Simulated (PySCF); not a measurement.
Choosing a molecule for a target property.

All species are isolated and taken at one optimised geometry, non-relativistic unless stated; the electronic structure was computed with PySCF and density fitting.

Dipoles, sizes and rotational constants follow the conformer. The torsions of the flexible species, by atom-mapped SMILES:
- `[CH2:1][C@:2]1([CH2:3][CH3:4])[CH2:5][O:6][C:7]1=[O:8]`: C1–C2–C3–C4 -64°
- `[CH2:1]/[CH:2]=[CH:3]/[C:4](=[O:5])[OH:6]`: C2–C3–C4–O5 0°, H–O6–C4–C3 180°
- `[CH2:1]=[C:2][O:3][C:4]([CH3:5])=[O:6]`: C1–C2–O3–C4 47°, C2–O3–C4–C5 175°
- `[CH3:1][O:2][C:3](=[O:4])[C:5]1[CH2:6][CH2:7][CH2:8]1`: C1–O2–C3–O4 0°, O2–C3–C5–C6 0°
- `[CH3:1][O:2][CH2:3][C:4](=[O:5])[C@@H:6]1[CH:7][CH2:8]1`: C1–O2–C3–C4 -74°, O2–C3–C4–O5 145°, C3–C4–C6–C7 -132°
- `[O:1]=[C:2]=[C:3]([CH:4][Cl:5])[CH2:6][CH:7]([F:8])[F:9]`: C2–C3–C4–Cl5 178°, C2–C3–C6–C7 -96°, C3–C6–C7–F8 -176°

Question: Wanted: isotropic g value above 2.0038 (unrestricted B3LYP/pcH-1, mean-field spin–orbit) and smallest rotational constant below 1.3 GHz (GFN2-xTB), at GFN2-xTB geometries. Which candidate meets both?
A. `COC(=O)[C]1CCC1` [radical]
B. `[CH2][C@]1(CC)COC1=O` [radical]
C. `FC(CC(=C=O)[CH]Cl)F` [radical]
D. `C1[C@@H]([CH]1)C(COC)=O` [radical]
E. `[CH2]/C=C/C(=O)O` [radical]
F. `C=[C]OC(C)=O` [radical]

Answer: C. Computed values:
```
                          species  isotropic g value  smallest rotational constant
           C=[C]OC(C)=O [radical]            2.00221                     2.067 GHz
C1[C@@H]([CH]1)C(COC)=O [radical]            2.00254                     1.212 GHz
   [CH2][C@]1(CC)COC1=O [radical]            2.00269                     1.486 GHz
       [CH2]/C=C/C(=O)O [radical]            2.00323                     1.709 GHz
        COC(=O)[C]1CCC1 [radical]            2.00372                     1.039 GHz
    FC(CC(=C=O)[CH]Cl)F [radical]            2.00384                     0.666 GHz
```

Time and hardware: 6 timed runs behind this (inputs of 11 to 17 atoms) took 24 s to 1.7 min of wall time each (median 83 s), on one thread of various Arm Neoverse and Intel Xeon processors. The hosts were shared, so the times are rough.
